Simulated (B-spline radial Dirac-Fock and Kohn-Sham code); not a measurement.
**Diagram lines of Es⁵⁶⁺**

System: einsteinium as Es⁵⁶⁺, [Kr] 4d7.

These are calculated numbers from a B-spline atomic structure program; the model is Dirac-Fock energy differences between relaxed states, corrected for Breit and QED terms. A line energy is the difference of two single-hole energies; the list is a selection of electric-dipole transitions between resolved j subshells. Correlation and solid-state effects are left out.

```
 line  energy (keV)  wavelength (Å)
 K-N3       137.555        0.090134
 K-N2       137.123        0.090418
 K-M3       133.237        0.093055
 K-M2       131.907        0.093994
 K-L3       118.018         0.10506
 K-L2       112.533         0.11018
L1-N3        25.947         0.47784
L1-N2        25.516         0.48592
L2-N1        24.397         0.50819
L1-M3        21.630         0.57322
L1-M2        20.299         0.61078
L2-M1        18.961         0.65389
```
